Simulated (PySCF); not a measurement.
## `C=CCN[SiH2]C(F)(F)F`: 4 charge schemes on one density

Species: C4H8F3NSi.
Z-matrix (Å and degrees, GFN2-xTB geometry), rows numbered from 1:
```
C 
C   1  1.3193
C   2  1.4996  1  124.35
N   3  1.4528  2  111.96  1   121.99
Si  4  1.7038  3  123.55  2    88.00
C   5  1.9376  4  102.30  3   179.64
F   6  1.3530  5  113.04  4    48.70
F   6  1.3475  5  113.55  4   -71.67
F   6  1.3479  5  112.13  4   168.25
H   1  1.0779  2  121.64  3     1.55
H   1  1.0763  2  122.09  3  -179.28
H   2  1.0818  1  121.11  3   178.05
H   3  1.0929  2  109.54  1  -118.96
H   3  1.0940  2  110.08  1     0.37
H   4  1.0118  3  111.42  2   -65.61
H   5  1.4677  4  119.90  3   -65.66
H   5  1.4597  4  109.94  3    66.16
```

Density: PBE0/pcSseg-1 (PySCF); schemes: Mulliken, IAO, Hirshfeld and ESP-fitted. Isolated species at its GFN2-xTB geometry (one conformer only).

What partial charge does each atom carry?

In e; atoms taken as equivalent share a row and are averaged (×n: the atom named and its like, n in all):

```
    atom                   environment  Mulliken     IAO  Hirshfeld  ESP-fitted
      C1          terminal =CH2 carbon    -0.148  -0.318     -0.101      -0.503
      C2              alkene CH carbon    -0.254  -0.148     -0.046      -0.120
      C3  sp3 carbon bound to nitrogen    +0.029  -0.145     -0.019      +0.080
      N4        silicon-bound nitrogen    -0.673  -0.675     -0.239      -0.724
     Si5                  SiH2 silicon    +0.748  +0.878     +0.360      +0.384
      C6                    CF3 carbon    +0.519  +0.548     +0.168      +0.267
F7/F8/F9       fluorine of a CF3 group    -0.279  -0.287     -0.107      -0.149
     H10              vinylic hydrogen    +0.113  +0.145     +0.046      +0.212
     H11              vinylic hydrogen    +0.122  +0.156     +0.049      +0.201
     H12              vinylic hydrogen    +0.112  +0.143     +0.042      +0.163
 H13/H14            methylene hydrogen    +0.127  +0.144     +0.048      +0.096
     H15                  N–H hydrogen    +0.207  +0.268     +0.115      +0.396
 H16/H17                 Si–H hydrogen    -0.095  -0.139     -0.074      -0.050
```

Mean size of the charges over all atoms: IAO 0.285 e, Mulliken 0.247 e, ESP-fitted 0.223 e, Hirshfeld 0.103 e. Each set sums to the total charge, 0, to within 0.001 e. The Mulliken scheme counts on each atom the diagonal of the density matrix times the overlap matrix over that atom's basis functions. The IAO scheme counts the electrons in orthogonalised intrinsic atomic orbitals, a minimal basis polarised so that it spans the occupied orbitals exactly.

Some averages cover members that differ in this geometry: H16/H17, ESP-fitted -0.065 to -0.035 e.

Lowest charge. All schemes agree: Mulliken N4 (-0.673); IAO N4 (-0.675); Hirshfeld N4 (-0.239); ESP-fitted N4 (-0.724).

Highest charge. The schemes don't all agree: Mulliken Si5 (+0.748); IAO Si5 (+0.878); Hirshfeld Si5 (+0.360); ESP-fitted H15 (+0.396).

Sum the charges by element, for elements with more than one atom.

```tsv
element	atoms	Mulliken	IAO	Hirshfeld	ESP-fitted
C	4	+0.146	-0.062	+0.002	-0.275
F	3	-0.838	-0.861	-0.322	-0.448
H	8	+0.616	+0.721	+0.199	+1.063
```

How many electrons does the IAO scheme count on C3?

Z − q = 6 − (-0.145) = 6.145.

Time and hardware: the PBE0/pcSseg-1 NMR shielding run behind this (17 atoms in its input) took 74 s of wall time on one thread of Arm Neoverse N1, with a peak memory of 0.88 GiB. The host was shared, so the time is rough.
